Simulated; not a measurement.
Geometry (Å), basis aug-cc-pV(D+d)Z:
```xyz
8

C     -2.43277     0.10580    -0.05190
C     -0.99923     0.58830    -0.06370
C     -0.11162    -0.35959     0.02597
Cl     1.76201    -0.03262     0.03417
H     -2.95617     0.42684    -0.96185
H     -2.98741     0.56220     0.77821
H     -2.57697    -0.99583     0.03120
H     -0.17189    -1.44577     0.10938
```

Output of a run of the program:

```
WARN dft: RAYON_NUM_THREADS=4 ignored (pool sized by the plan → 4); use --threads N
Functional definition: HF
integrals: 0.33 GiB planned
1352 factors; integrals over basis functions are off by at most 9.4e-4 eV
mean field: 0.60 GiB planned
mean field evaluation 1: about -15653.9703 eV, gradient 2.7e1 eV
mean field evaluation 2: about -15653.9795 eV, gradient 2.7e1 eV
mean field evaluation 4: about -15656.4872 eV, gradient 4.0e0 eV
mean field evaluation 8: about -15656.5767 eV, gradient 1.9e-1 eV
mean field evaluation 16: about -15656.5540 eV, gradient 1.0e0 eV
mean field -15656.57702104 eV, -575.3685931142 hartree, gradient 5.0e-6 eV, S^2 0.000000; 0 other end points of the search recorded, 0 dependent functions left out
8 core orbitals not correlated
reference -15656.57702104 eV, -575.3685931142 hartree; 12, 12 occupied and 117, 117 virtual orbitals, 1352 factors
densities: 1.74 GiB planned
second order -16.02605430 eV of doubles, -0.00000000 eV of singles
coupled cluster: 0.93 GiB planned
cycle   1  -16.60595446 eV  change   -5.8e-1 eV  update   1.1e-1
cycle   2  -17.06147906 eV  change   -4.6e-1 eV  update   3.4e-2
cycle   3  -17.17778131 eV  change   -1.2e-1 eV  update   2.3e-2
cycle   4  -17.18045568 eV  change   -2.7e-3 eV  update   9.5e-3
cycle   5  -17.17518667 eV  change    5.3e-3 eV  update   6.3e-3
cycle   6  -17.17567569 eV  change   -4.9e-4 eV  update   2.6e-3
cycle   7  -17.17576623 eV  change   -9.1e-5 eV  update   1.1e-3
cycle   8  -17.17570818 eV  change    5.8e-5 eV  update   4.5e-4
cycle   9  -17.17576942 eV  change   -6.1e-5 eV  update   1.9e-4
cycle  10  -17.17577925 eV  change   -9.8e-6 eV  update   6.9e-5
cycle  11  -17.17574414 eV  change    3.5e-5 eV  update   3.0e-5
cycle  12  -17.17575257 eV  change   -8.4e-6 eV  update   1.3e-5
cycle  13  -17.17575839 eV  change   -5.8e-6 eV  update   5.4e-6
perturbative correction -0.72487331 eV, -0.0266386030 hartree
the calculation of the forces begins
Total energy: -15674.47765275 eV, -576.0264291959 hartree
Atom 0 at    -2.432773     0.105799    -0.051905 Å, force    -0.155642    -0.052789     0.001312 eV/Å
Atom 1 at    -0.999228     0.588304    -0.063702 Å, force    -0.841782     1.693649    -0.146857 eV/Å
Atom 2 at    -0.111625    -0.359591     0.025968 Å, force     1.575191    -0.984913     0.104893 eV/Å
Atom 3 at     1.762012    -0.032618     0.034170 Å, force    -0.114227     0.016005    -0.003296 eV/Å
Atom 4 at    -2.956169     0.426844    -0.961852 Å, force    -0.192751     0.122699    -0.371799 eV/Å
Atom 5 at    -2.987408     0.562199     0.778213 Å, force    -0.205552     0.178164     0.341245 eV/Å
Atom 6 at    -2.576974    -0.995831     0.031199 Å, force     0.022448    -0.409847     0.032284 eV/Å
Atom 7 at    -0.171895    -1.445772     0.109377 Å, force    -0.087684    -0.562968     0.042218 eV/Å
Dipole moment:    -0.058738    -0.503289     0.038095 e Å
```

Q: Write an input that produces this run.

A: This is not unique; one that fits is 
```yaml
crystal:
  periodic: [false, false, false]
  atoms:
    - {symbol: C, position_ang: [-2.43277278, 0.10579874, -0.05190472]}
    - {symbol: C, position_ang: [-0.99922782, 0.58830399, -0.06370154]}
    - {symbol: C, position_ang: [-0.11162489, -0.35959088, 0.02596769]}
    - {symbol: Cl, position_ang: [1.76201171, -0.03261829, 0.03417021]}
    - {symbol: H, position_ang: [-2.95616935, 0.42684390, -0.96185182]}
    - {symbol: H, position_ang: [-2.98740826, 0.56219915, 0.77821323]}
    - {symbol: H, position_ang: [-2.57697373, -0.99583124, 0.03119948]}
    - {symbol: H, position_ang: [-0.17189485, -1.44577189, 0.10937695]}
basis:
  gaussian:
    orbitals: aug-cc-pV_D+d_Z.json
total_charge: -1
magnetization: {spin_polarized: false}
correlation: {method: ccsd_t, electrons: outside_noble_gas}
output: {forces: true}
``` A basis named .json is the Basis Set Exchange file of that set.

Keys are those of the program.
